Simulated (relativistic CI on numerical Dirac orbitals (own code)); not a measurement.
## Line list: Forbidden lines, Db63+

Method of calculation: Dirac-Coulomb-Breit CI, KLI orbitals optimised for each configuration, QED by a radiative potential, unscaled Slater integrals (own radial code, finite nucleus).

Configuration list (outside the closed core [Ar] 3d10): 4s2 4p6 4d6, 4s2 4p6 4d5 4f, 4s2 4p5 4d7, 4s2 4p5 4d6 4f, 4s 4p6 4d7, 4s 4p6 4d6 4f, 4s2 4p6 4d5 5s, 4s2 4p6 4d4 4f 5s, 4s2 4p6 4d5 5d, 4s2 4p6 4d5 6s, 4s 4p6 4d6 5s, 4p6 4d8, 4p5 4d9, 4p5 4d8 4f, 4s2 4p6 4d4 5s2, 4s2 4p6 4d3 4f 5s2, 4s2 4p5 4d4 4f 5s2, 4s 4p6 4d4 4f 5s2. Double excitations out of closed p, d and f shells are left out; levels of such configurations are missing from the list, as are those of other unlisted configurations, and high levels can miss mixing partners.

| λ vac (nm) | Lower | Upper | Type | A (s⁻¹) | gf | Branching (%) |
| --- | --- | --- | --- | --- | --- | --- |
| 9.5643 | 4s2 4p6 4d6 3F_4 [1] | 4s2 4p6 4d6 3F_3 [14] | M1 | 1.50e+06 | 1.44e-05 | 46.2 |
| 9.9987 | 4s2 4p6 4d6 3P_2 [2] | 4s2 4p6 4d6 3F_3 [14] | M1 | 1.73e+06 | 1.82e-05 | 53.2 |
| 10.009 | 4s2 4p6 4d6 5D_3 [19] | 4s2 4p6 4d6 3F_3 [36] | M1 | 1.03e+07 | 1.08e-04 | 35.6 |
| 10.125 | 4s2 4p6 4d6 5D_3 [19] | 4s2 4p6 4d6 3P_2 [35] | M1 | 1.04e+07 | 8.02e-05 | 34.8 |
| 10.303 | 4s2 4p6 4d6 3H_4 [18] | 4s2 4p6 4d6 1G_4 [33] | M1 | 1.58e+07 | 2.26e-04 | 51.4 |
| 10.402 | 4s2 4p6 4d6 5D_1 [6] | 4s2 4p6 4d6 3D_1 [23] | M1 | 7.03e+06 | 3.42e-05 | 35.9 |
| 10.406 | 4s2 4p6 4d6 3G_5 [7] | 4s2 4p6 4d6 1G_4 [24] | M1 | 7.59e+06 | 1.11e-04 | 67.7 |
| 10.426 | 4s2 4p6 4d6 3F_4 [1] | 4s2 4p6 4d6 3D_3 [10] | M1 | 3.42e+06 | 3.90e-05 | 71.9 |
| 10.563 | 4s2 4p6 4d6 3H_5 [20] | 4s2 4p6 4d6 1G_4 [33] | M1 | 9.62e+06 | 1.45e-04 | 31.4 |
| 10.675 | 4s2 4p6 4d6 5D_3 [4] | 4s2 4p6 4d6 5D_3 [19] | M1 | 9.27e+06 | 1.11e-04 | 40.5 |
| 10.687 | 4s2 4p6 4d6 5D_4 [5] | 4s2 4p6 4d6 5D_3 [19] | M1 | 7.77e+06 | 9.32e-05 | 34.0 |
| 10.699 | 4s2 4p6 4d6 5D_2 [16] | 4s2 4p6 4d6 3P_1 [30] | M1 | 3.61e+07 | 1.86e-04 | 77.8 |
| 10.716 | 4s2 4p6 4d6 3D_1 [23] | 4s2 4p6 4d6 3P_2 [35] | M1 | 8.21e+06 | 7.06e-05 | 27.4 |
| 10.759 | 4s2 4p6 4d6 1G_4 [13] | 4s2 4p6 4d6 3F_4 [27] | M1 | 4.17e+06 | 6.51e-05 | 34.5 |
| 10.786 | 4s2 4p6 4d6 3F_2 [9] | 4s2 4p6 4d6 3F_2 [25] | M1 | 6.46e+06 | 5.64e-05 | 50.5 |
| 10.828 | 4s2 4p6 4d6 3F_3 [14] | 4s2 4p6 4d6 3F_4 [27] | M1 | 5.54e+06 | 8.77e-05 | 46.0 |
| 10.844 | 4s2 4p6 4d6 5D_4 [5] | 4s2 4p6 4d6 3H_4 [18] | M1 | 1.86e+07 | 2.96e-04 | 78.9 |
| 10.872 | 4s2 4p6 4d6 3G_5 [7] | 4s2 4p6 4d6 1I_6 [21] | M1 | 2.40e+06 | 5.53e-05 | 29.8 |
| 10.875 | 4s2 4p6 4d6 3H_6 [8] | 4s2 4p6 4d6 1I_6 [21] | M1 | 5.63e+06 | 1.30e-04 | 69.9 |
| 10.880 | 4s2 4p6 4d6 5D_0 [17] | 4s2 4p6 4d6 3P_1 [30] | M1 | 9.78e+06 | 5.21e-05 | 21.1 |
| 10.895 | 4s2 4p6 4d6 3D_3 [10] | 4s2 4p6 4d6 3F_2 [25] | M1 | 3.74e+06 | 3.33e-05 | 29.3 |
| 10.944 | 4s2 4p6 4d6 3P_2 [2] | 4s2 4p6 4d6 3D_3 [10] | M1 | 1.29e+06 | 1.63e-05 | 27.2 |
| 11.000 | 4s2 4p6 4d6 3D_3 [10] | 4s2 4p6 4d6 1G_4 [24] | M1 | 1.91e+06 | 3.12e-05 | 17.1 |
| 11.010 | 4s2 4p6 4d6 3P_1 [12] | 4s2 4p6 4d6 3F_2 [26] | M1 | 3.59e+06 | 3.26e-05 | 17.8 |
| 11.022 | 4s2 4p6 4d6 3F_4 [1] | 4s2 4p6 4d6 3G_5 [7] | M1 | 2.94e+06 | 5.89e-05 | 99.3 |
| 11.033 | 4s2 4p6 4d6 3F_3 [22] | 4s2 4p6 4d6 1G_4 [33] | M1 | 4.96e+06 | 8.14e-05 | 16.2 |
| 11.056 | 4s2 4p6 4d6 3P_2 [2] | 4s2 4p6 4d6 3F_2 [9] | M1 | 8.37e+06 | 7.67e-05 | 99.7 |
| 11.087 | 4s2 4p6 4d6 3G_5 [7] | 4s2 4p6 4d6 3H_5 [20] | M1 | 3.79e+06 | 7.69e-05 | 26.4 |
| 11.090 | 4s2 4p6 4d6 3H_6 [8] | 4s2 4p6 4d6 3H_5 [20] | M1 | 7.51e+06 | 1.52e-04 | 52.3 |
| 11.090 | 4s2 4p6 4d6 3F_3 [14] | 4s2 4p6 4d6 3F_2 [26] | M1 | 6.39e+06 | 5.89e-05 | 31.7 |
| 11.115 | 4s2 4p6 4d6 3F_2 [9] | 4s2 4p6 4d6 3F_3 [22] | M1 | 4.28e+06 | 5.55e-05 | 26.9 |
| 11.131 | 4s2 4p6 4d6 1D_2 [15] | 4s2 4p6 4d6 3F_2 [26] | M1 | 7.29e+06 | 6.77e-05 | 36.1 |
| 11.200 | 4s2 4p6 4d6 5D_3 [4] | 4s2 4p6 4d6 5D_2 [16] | M1 | 2.25e+07 | 2.12e-04 | 72.8 |
| 11.231 | 4s2 4p6 4d6 3D_3 [10] | 4s2 4p6 4d6 3F_3 [22] | M1 | 6.24e+06 | 8.26e-05 | 39.1 |
| 11.381 | 4s2 4p6 4d6 5D_1 [6] | 4s2 4p6 4d6 5D_0 [17] | M1 | 3.33e+07 | 6.47e-05 | 95.8 |
| 11.389 | 4s2 4p6 4d6 3G_5 [7] | 4s2 4p6 4d6 3H_4 [18] | M1 | 3.31e+06 | 5.80e-05 | 14.0 |
| 11.421 | 4s2 4p6 4d6 3P_0 [3] | 4s2 4p6 4d6 3P_1 [12] | M1 | 6.30e+06 | 3.69e-05 | 94.8 |
| 11.586 | 4s2 4p6 4d6 3F_4 [1] | 4s2 4p6 4d6 5D_4 [5] | M1 | 1.35e+07 | 2.44e-04 | 100.0 |
| 11.587 | 4s2 4p6 4d6 5D_1 [6] | 4s2 4p6 4d6 5D_2 [16] | M1 | 7.24e+06 | 7.29e-05 | 23.4 |
| 11.600 | 4s2 4p6 4d6 3F_4 [1] | 4s2 4p6 4d6 5D_3 [4] | M1 | 1.13e+07 | 1.60e-04 | 72.4 |
| 11.779 | 4s2 4p6 4d6 3F_2 [9] | 4s2 4p6 4d6 5D_3 [19] | M1 | 3.17e+06 | 4.61e-05 | 13.8 |
| 11.813 | 4s2 4p6 4d6 3P_2 [2] | 4s2 4p6 4d6 5D_1 [6] | M1 | 1.59e+07 | 9.95e-05 | 86.9 |
| 12.245 | 4s2 4p6 4d6 3P_2 [2] | 4s2 4p6 4d6 5D_3 [4] | M1 | 4.29e+06 | 6.75e-05 | 27.5 |
| 12.347 | 4s2 4p6 4d6 1G_4 [13] | 4s2 4p6 4d6 3F_3 [22] | M1 | 3.60e+06 | 5.76e-05 | 22.6 |
| 12.994 | 4s2 4p6 4d6 1G_4 [13] | 4s2 4p6 4d6 3H_5 [20] | M1 | 2.21e+06 | 6.14e-05 | 15.4 |

Terms are leading LS components. Brackets give the number of a level in order of energy, since labels repeat. The list gives strong lines, with weight on those to low levels, among the lowest 400 of 8057 levels, so that lines to higher ones, which can be the strongest, are missing. Levels whose partners in the same complex of configurations lie outside the list can be far off, and so can their lines. Rates are taken at the computed energies, electric ones in the length gauge.

At this charge energies of transitions that change n are usually good to better than 1 %, and those within a shell (Δn = 0) to a few per cent.

LS names give the leading component of a level, which can be under half, so a name can repeat, a term be missing and a line seem to break the LS rules.

The calculation behind this needed 13 s of wall time on one thread of Intel Xeon Platinum 8375C (Ice Lake). The host was shared, so the time is rough.
